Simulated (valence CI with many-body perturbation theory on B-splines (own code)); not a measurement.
# Forbidden lines of Og XXXVIII

Calculated by configuration interaction combined with many-body perturbation theory (CI+MBPT): three valence electrons over a frozen Dirac-Fock core [Xe] 4f14 5d10, a basis of 8 s, 8 p, 9 d, 9 f, 6 g, 3 h, 2 i functions for each j, with the one-electron correlation potential Σ1 (screened to all orders), the two-electron term Σ2, the three-electron term Σ3, Breit, model QED; selected single and double excitations, second order for the rest (own B-spline code, finite nucleus).

No measured spectrum was set against this ion. As an estimate, large intervals hold to a few tenths of a per cent, small ones and those within an open d or f shell to about a per cent. The start configuration was taken from a lighter ion of the sequence.

Lines 51 to 100 of 120 in falling wavelength, among levels below 499860 cm⁻¹, chosen from the decays that carry over 1 % of a level's rate. Wavelengths and rates use the calculated energies. Electric multipoles are in the length gauge, E1 and E2 with the static RPA response of the core. Weak lines are less certain than strong ones. Lines between different terms over intervals too small for the method are left out, as are lines whose strength nearly cancels. Branching is blank where the lifetime is uncertain.

Levels are named by their leading jj configuration (3d3/2^4 stands for four electrons in 3d with j = 3/2), which in mixed levels can hold well under half, so a name can repeat and another be missing. Letters in brackets count levels of one name in rising energy.

```
λ vac (nm)                       Upper                       Lower  Type   A (s⁻¹)  Branch %
     101.1  (5f5/2 5f7/2^2) J=11/2 [b]  (5f5/2^2 5f7/2) J=11/2 [b]    M1  1.03e+04      63.5
     100.3       (5f5/2 5f7/2^2) J=1/2   (5f5/2^2 5f7/2) J=3/2 [b]    M1  1.61e+04      81.8
     100.2       (5f5/2 5f7/2^2) J=1/2       (5f5/2^2 5f7/2) J=1/2    M1  2.02e+03      10.3
     99.18   (5f5/2 5f7/2^2) J=7/2 [a]   (5f5/2^2 5f7/2) J=7/2 [a]    M1  6.52e+03      21.8
     98.72   (5f5/2 5f7/2^2) J=5/2 [a]   (5f5/2^2 5f7/2) J=7/2 [b]    M1  3.38e+03      16.7
     98.53   (5f5/2 5f7/2^2) J=9/2 [b]   (5f5/2^2 5f7/2) J=7/2 [b]    M1  2.01e+04      69.1
     98.29      (5f5/2 5f7/2^2) J=15/2      (5f5/2^2 5f7/2) J=13/2    M1  1.01e+04      54.8
     98.17  (5f5/2 5f7/2^2) J=13/2 [b]  (5f5/2^2 5f7/2) J=11/2 [b]    M1  4.77e+03      42.1
     97.94  (5f5/2 5f7/2^2) J=11/2 [a]      (5f5/2^2 5f7/2) J=13/2    M1  1.31e+03       6.6
     96.60   (5f5/2 5f7/2^2) J=7/2 [a]   (5f5/2^2 5f7/2) J=5/2 [a]    M1  1.99e+04      66.5
     94.08   (5f5/2 5f7/2^2) J=3/2 [a]   (5f5/2^2 5f7/2) J=3/2 [a]    M1  2.55e+04      80.2
     93.45   (5f5/2 5f7/2^2) J=3/2 [a]   (5f5/2^2 5f7/2) J=5/2 [a]    M1  3.76e+03      11.8
     91.89   (5f5/2 5f7/2^2) J=3/2 [b]   (5f5/2^2 5f7/2) J=3/2 [b]    M1  8.29e+03      23.2
     91.86   (5f5/2 5f7/2^2) J=9/2 [a]   (5f5/2^2 5f7/2) J=9/2 [a]    M1  2.23e+04      65.6
     91.80   (5f5/2 5f7/2^2) J=3/2 [b]       (5f5/2^2 5f7/2) J=1/2    M1  1.67e+04      46.8
     91.72  (5f5/2 5f7/2^2) J=13/2 [a]  (5f5/2^2 5f7/2) J=11/2 [a]    M1  3.74e+04      91.5
     91.69             (5f7/2^3) J=9/2   (5f5/2 5f7/2^2) J=7/2 [a]    M1  1.73e+04          
     91.14   (5f5/2 5f7/2^2) J=3/2 [b]   (5f5/2^2 5f7/2) J=5/2 [b]    M1  4.81e+03      13.5
     89.13   (5f5/2^2 5f7/2) J=9/2 [a]             (5f5/2^3) J=9/2    M1  1.53e+04      99.7
     88.64  (5f5/2 5f7/2^2) J=13/2 [b]      (5f5/2^2 5f7/2) J=15/2    M1  1.55e+03      13.7
     87.47   (5f5/2 5f7/2^2) J=5/2 [b]   (5f5/2^2 5f7/2) J=3/2 [b]    M1  7.73e+03      17.9
     87.44   (5f5/2 5f7/2^2) J=7/2 [a]   (5f5/2^2 5f7/2) J=9/2 [a]    M1  5.10e+02       1.7
     87.28             (5f7/2^3) J=9/2   (5f5/2 5f7/2^2) J=9/2 [a]    M1  1.73e+04          
     87.22  (5f5/2 5f7/2^2) J=11/2 [a]   (5f5/2^2 5f7/2) J=9/2 [a]    M1  1.28e+04      64.2
     87.14   (5f5/2 5f7/2^2) J=5/2 [a]   (5f5/2^2 5f7/2) J=7/2 [a]    M1  5.14e+03      25.4
     86.99   (5f5/2 5f7/2^2) J=9/2 [b]   (5f5/2^2 5f7/2) J=7/2 [a]    M1  2.89e+03       9.9
     86.79   (5f5/2 5f7/2^2) J=5/2 [b]   (5f5/2^2 5f7/2) J=5/2 [b]    M1  1.72e+04      39.7
     85.67   (5f5/2 5f7/2^2) J=5/2 [a]   (5f5/2^2 5f7/2) J=3/2 [a]    M1  6.95e+03      34.4
     85.42   (5f5/2^2 5f7/2) J=5/2 [b]             (5f5/2^3) J=3/2    M1  6.64e+03      41.4
     85.36            (5f7/2^3) J=15/2  (5f5/2 5f7/2^2) J=13/2 [a]    M1  3.00e+04          
     85.15      (5f5/2 5f7/2^2) J=17/2      (5f5/2^2 5f7/2) J=15/2    M1  1.02e+04      98.5
     85.15   (5f5/2 5f7/2^2) J=5/2 [a]   (5f5/2^2 5f7/2) J=5/2 [a]    M1  2.32e+03      11.5
     84.85       (5f5/2^2 5f7/2) J=1/2             (5f5/2^3) J=3/2    M1  1.17e+04      99.1
     84.77   (5f5/2^2 5f7/2) J=3/2 [b]             (5f5/2^3) J=3/2    M1  1.78e+02       3.1
     83.94   (5f5/2 5f7/2^2) J=5/2 [c]   (5f5/2^2 5f7/2) J=7/2 [c]    M1  1.39e+04      54.0
     83.31   (5f5/2 5f7/2^2) J=9/2 [c]   (5f5/2^2 5f7/2) J=9/2 [b]    M1  4.51e+03      33.0
     81.10   (5f5/2 5f7/2^2) J=7/2 [b]   (5f5/2^2 5f7/2) J=5/2 [b]    M1  1.58e+04      72.1
     81.08   (5f5/2 5f7/2^2) J=5/2 [b]   (5f5/2^2 5f7/2) J=7/2 [b]    M1  6.53e+03      15.1
     80.55       (5f5/2 5f7/2^2) J=1/2   (5f5/2^2 5f7/2) J=3/2 [a]    M1  1.41e+03       7.2
     80.17      (5f5/2^2 5f7/2) J=13/2             (5f5/2^3) J=9/2    E2  3.95e+00       1.2
     79.98  (5f5/2 5f7/2^2) J=11/2 [b]      (5f5/2^2 5f7/2) J=13/2    M1  1.70e+03      10.4
     79.90   (5f5/2 5f7/2^2) J=9/2 [a]  (5f5/2^2 5f7/2) J=11/2 [a]    M1  3.65e+03      10.7
     79.53   (5f5/2^2 5f7/2) J=7/2 [a]             (5f5/2^3) J=9/2    M1  3.73e+03      85.9
     78.10  (5f5/2 5f7/2^2) J=13/2 [b]      (5f5/2^2 5f7/2) J=13/2    M1  4.72e+03      41.6
     76.66   (5f5/2 5f7/2^2) J=7/2 [c]   (5f5/2^2 5f7/2) J=9/2 [b]    M1  9.62e+03      49.8
     76.36  (5f5/2 5f7/2^2) J=11/2 [a]  (5f5/2^2 5f7/2) J=11/2 [a]    M1  4.47e+03      22.5
     76.09   (5f5/2 5f7/2^2) J=7/2 [b]   (5f5/2^2 5f7/2) J=7/2 [b]    M1  1.67e+03       7.6
     75.90   (5f5/2 5f7/2^2) J=9/2 [c]  (5f5/2^2 5f7/2) J=11/2 [b]    M1  5.93e+03      43.3
     74.64   (5f5/2 5f7/2^2) J=3/2 [b]   (5f5/2^2 5f7/2) J=5/2 [a]    M1  5.62e+03      15.8
     73.10   (5f5/2 5f7/2^2) J=5/2 [b]   (5f5/2^2 5f7/2) J=7/2 [a]    M1  5.43e+03      12.6
```

Cost: the run behind this took 2.8 min on one thread of Intel Xeon Platinum 8488C (Sapphire Rapids). The host was shared with other jobs.
